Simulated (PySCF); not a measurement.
## How the method moves the HOMO and LUMO of `O=[N+]([O-])c1ccco1`

Compound: C4H3NO3.
Geometry (PBE0-D3(BJ)/def2-SVP, Å), atoms numbered from 1 in this order:
```
atom  x, y, z in Å
O1     2.4983   -0.6947   -0.4758
N2     1.9594    0.2537    0.0460
O3     2.5091    1.1963    0.5775
C4     0.5287    0.2889    0.0474
C5    -0.3314    1.2239    0.5479
C6    -1.6282    0.7179    0.2531
C7    -1.4301   -0.4709   -0.3958
O8    -0.1189   -0.7329   -0.5217
H9    -0.0482    2.1418    1.0548
H10   -2.5862    1.1745    0.4905
H11   -2.1064   -1.2134   -0.8110
```

Basis pcSseg-1 throughout (PySCF), one geometry. Geometry: PBE0-D3(BJ)/def2-SVP; no solvent, vibrations or thermal averaging.

Question: How do the orbital energies, the gap and the dipole change with the method?

Answer: 
```tsv
method	kind	HOMO (eV)	LUMO (eV)	gap (eV)	μ (D)	SCF cycles
B97-D	GGA	-6.74	-3.29	3.45	4.89	17
KT2	GGA	-6.78	-3.30	3.48	4.83	18
LDA	LDA	-7.05	-3.60	3.45	4.92	17
B97-2	global hybrid	-7.63	-2.60	5.03	5.03	16
wB97X-D	range-separated hybrid	-9.68	-0.83	8.85	5.01	15
LC-wPBE	range-separated hybrid	-10.46	-0.36	10.10	4.86	16
```

The HOMO spans 3.72 eV, from B97-D down to LC-wPBE, and the gap runs from 3.45 eV (B97-D) to 10.10 eV (LC-wPBE). The dipole ranges from 4.83 D (KT2) to 5.03 D (B97-2). This basis has no diffuse functions.

Wall time of the runs with 11 atoms in the input: B97-2/pcSseg-1 NMR shielding, 17 s; LDA/pcSseg-1 NMR shielding, 18 s; wB97X-D/pcSseg-1 NMR shielding, 21 s; KT2/pcSseg-1 NMR shielding, 26 s; B97-D/pcSseg-1 NMR shielding, 27 s; LC-wPBE/pcSseg-1 NMR shielding, 29 s. They ran on one thread of Intel Xeon Platinum 8488C. Each time covers all that its run computed. The hosts were shared, so the times are rough.
